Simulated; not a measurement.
The gradient vanishes at this geometry of C2H7Si.

```xyz
10

C     -1.5694     0.1699     0.0084
Si    -0.0085    -0.8848     0.1127
C      1.5520     0.1685     0.2342
H     -1.5362     0.8242    -0.8692
H     -2.4600    -0.4560    -0.0733
H     -1.6800     0.8004     0.8931
H      0.0770    -1.7858    -1.0742
H      1.6465     0.8221    -0.6395
H      2.4444    -0.4582     0.2825
H      1.5342     0.7996     1.1252
```
Charge 0, spin multiplicity 2.

Task: Is this stationary point a minimum or a saddle point for B3LYP (VWN5)/def2-TZVP, unrestricted? Give the evidence from the Hessian.

Result: Minimum. Modes (cm⁻¹): 138, 152, 204, 508, 615, 633, 689, 727, 863, 872, 901, 1276 (the lowest ones). At this point <S²> = 0.75.
